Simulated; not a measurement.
The neptunium ion Np46+, configuration [Kr] 4d10 4f1.

All-electron calculation, scalar-relativistic Kohn-Sham, PBE, spin-unpolarised, spherical densities, point nucleus. Program: a radial shooting solver on a logarithmic mesh with Libxc functionals.

Energy parts (eV):
part                       energy
total                  -745597.19
kinetic                 888861.85
electron-nucleus      -1791703.74
Hartree                 167978.69
exchange-correlation    -10733.99

Orbitals (lengths in bohr, moments of r in powers of bohr; r(max) is where P^2 peaks):
orbital	occ.	eigenvalue (eV)	r(max)
1s	2	-121324.3	0.007952
2s	2	-24480.72	0.04745
2p	6	-20606.09	0.04071
3s	2	-7742.547	0.1341
3p	6	-6665.765	0.1371
3d	10	-5764.195	0.1121
4s	2	-3328.234	0.2898
4p	6	-2947.522	0.3066
4d	10	-2593.140	0.3033
4f	1	-2261.720	0.2513

The highest occupied level is 4f at -2261.7 eV. For comparison, the ionisation energy in NIST's Atomic Spectra Database is 2310 eV (theoretical). In exact Kohn-Sham theory the highest level is minus the ionisation energy; the functional's error, spin-orbit coupling or QED terms that a run lacks, the filling of open shells and the uncertainty of a tabulated value can all part the two. The density falls to 0.001 e/bohr^3 at r = 0.91 bohr.

Beside tabulated values, note that spin-unpolarised runs miss the spin-polarisation part of the exchange energy of open shells, and scalar-relativistic runs lack spin-orbit coupling.

The calculation behind this took 0.12 s of wall time on one thread (processor not recorded).
